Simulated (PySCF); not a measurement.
Caution: the highest occupied level lies above zero, although the basis includes diffuse functions; in anions this is commonly a sign of self-interaction error.

# CH2BO (charge -1, multiplicity 1)

Method: PBE0-D3(BJ)/def2-TZVPD (PySCF 2.14.0). In this run the bonds changed from the drawn structure [BH-]C=O to [BH2-]=C=O, with both hydrogens on boron; the values below are for the latter.

| Property | Value |
|---|---|
| HOMO | 0.98 eV |
| total energy | -3789.62 eV |
| cost | around 11 core-seconds (rough) |

```xyz
5

B      0.3802    -0.4325    -0.0504
C     -0.5559     0.6326     0.0738
O     -1.3397     1.5237     0.1779
H      1.5322    -0.1591    -0.2887
H     -0.0168    -1.5647     0.0874
```
Charge -1, spin multiplicity 1.
